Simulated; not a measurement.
A set of 12 reactions (redistribution), with CCSD(T)/CBS values in kJ/mol:

| reaction | ΔE |
| --- | --- |
| `C[SiH2][SiH](O)Cl` + `C[O][GeH2][SH]` → `CO[SiH](O)Cl` + `C[SiH2][GeH2][SH]` | -108.2 |
| `N[SiH](Cl)O[SiH3]` + `BC1C[SiH2]1` → `B[SiH](Cl)O[SiH3]` + `NC1C[SiH2]1` | 240.1 |
| `N#[C][Ge]([F])([F])[F]` + `C[SiH]1C[Se]1` → `[CH3][Ge]([F])([F])[C]#N` + `F[SiH]1C[Se]1` | -91.5 |
| `C[CH2][Ga]([CH3])[Cl]` + `N#C[SiH2]Cl` → `[CH3][Ga]([Cl])[Cl]` + `CC[SiH2]C#N` | -46.2 |
| `[F][Al]([F])[SH]` + `BN[SiH]([SiH3])S` → `B[NH][Al]([F])[SH]` + `F[SiH]([SiH3])S` | 26.1 |
| `[CH3][Al]([CH3])[BH][SiH3]` + `C#[C][GaH2]` → `[SiH3][BH][GaH2]` + `C#[C][Al]([CH3])[CH3]` | -46.0 |
| `[O]=[V]([OH])([F])[F]` + `[OH][Sn]([F])([F])[SiH3]` → `[O]=[V]([OH])([OH])[F]` + `[F][Sn]([F])([F])[SiH3]` | -7.7 |
| `CB([SiH3])BCl` + `F[SiH2][SiH3]` → `[SiH3][SiH2]BCl` + `CB(F)[SiH3]` | -13.7 |
| `[SiH3][O][GaH2]` + `C[Se]CN` → `NC[Se][SiH3]` + `C[O][GaH2]` | 103.2 |
| `CO[Si]([SiH3])(Cl)Cl` + `N[Si](N)(O)O` → `CO[Si](O)([SiH3])Cl` + `N[Si](N)(O)Cl` | -2.3 |
| `C[SiH2]SCF` + `[F][AlH][O][SiH3]` → `C[SiH2]O[SiH3]` + `FC[S][AlH][F]` | -15.3 |
| `[CH3][Al]([CH3])[BH][SiH3]` + `BN([SiH3])C=C` → `[BH2][Al]([CH3])[CH3]` + `BN(C=C)[SiH2][SiH3]` | -1.8 |

Isolated molecules relaxed with PBE0-D4/def2-TZVP; ΔE leaves out vibrations. CCSD(T)/CBS is the MP2 limit (def2-TZVPP, def2-QZVPP) plus CCSD(T) − MP2 in def2-TZVPP, frozen cores. This one scheme is used for every species. DFT in def2-TZVPP. B3LYP here is the variant with VWN-RPA as its local correlation; programs differ in this. def2 core potentials past Kr. For Ga, Ge, Se, Sn, V outer-core shells are correlated without core-valence functions, which leaves a few kJ/mol of doubt a bond. Scalar relativity is left out up to krypton. Each species was taken in one conformer, which may not be the lowest. Close contacts that the SMILES don't draw, and that count in the energies: H···Al 2.02 Å in `B[NH][Al]([F])[SH]`; Al···F 1.96 Å in `FC[S][AlH][F]`.

Q: Give the mean, mean absolute and largest difference (level minus CCSD(T)/CBS, kJ/mol) for: PBE-D4, PBE0-D4, ωB97X-V, ωB97M-V, PBE, PBE0, B3LYP, HF/def2-TZVPP, MP2/def2-TZVPP, CCSD(T)/def2-TZVPP, HF/def2-QZVPP, MP2/def2-QZVPP, MP2/CBS(def2), CCSD/CBS(def2). (An estimate is asked.)

A: Computed: 
| level | mean | mean absolute | largest |
| --- | --- | --- | --- |
| PBE-D4 | -0.8 | 7.3 | -15.8 |
| PBE0-D4 | -1.0 | 5.5 | -11.3 |
| ωB97X-V | -0.8 | 4.7 | -12.3 |
| ωB97M-V | -0.6 | 2.7 | -6.0 |
| PBE | -0.9 | 7.6 | -14.0 |
| PBE0 | -1.2 | 5.6 | -9.8 |
| B3LYP | -0.4 | 3.8 | -12.0 |
| HF/def2-TZVPP | -0.5 | 6.9 | -21.7 |
| MP2/def2-TZVPP | 3.5 | 4.0 | 12.3 |
| CCSD(T)/def2-TZVPP | 0.9 | 3.2 | 7.8 |
| HF/def2-QZVPP | -0.1 | 7.3 | -20.4 |
| MP2/def2-QZVPP | 3.1 | 3.5 | 14.5 |
| MP2/CBS(def2) | 2.5 | 3.5 | 15.3 |
| CCSD/CBS(def2) | -0.1 | 1.4 | -4.3 |

The largest T1 diagnostic in the set is 0.032, for `[O]=[V]([OH])([OH])[F]` (customary mark 0.02).

CCSD(T)/CBS is a level of theory with its own doubt, and the functionals carry their triple-zeta basis error, so these figures describe this set and don't rank the functionals.

Wall-clock times of runs on species here (5 to 16 atoms): PBE-D4/def2-TZVPP single point (47 runs), 0.85 to 15 s each on 2 to 4 threads, plus one NVIDIA H100 GPU for 5 of the runs; B97M-V/def2-TZVPP single point (37 runs), 2.2 to 44 s each on 2 to 4 threads, plus one NVIDIA H100 GPU for 4 of the runs; wB97M-V/def2-TZVPP single point (47 runs), 3.2 to 52 s each on 2 to 4 threads, plus one NVIDIA H100 GPU for 5 of the runs; CCSD(T)/def2-QZVPP single point (2 runs), 15 to 23 s each on one NVIDIA H100 GPU, with 2 threads; PBE0-D4/def2-TZVP relaxation (47 runs), 4.6 s to 2.5 min each on 2 to 4 threads, plus one NVIDIA H100 GPU for 8 of the runs; PBE0-D4/def2-TZVP vibrational analysis (36 runs), 25 s to 6.1 min each on 2 to 4 threads, plus one NVIDIA H100 GPU for 4 of the runs. They ran on various AMD EPYC, Arm Neoverse and Intel Xeon processors (where recorded). Some hosts and some GPUs were shared, and the program was a development build.
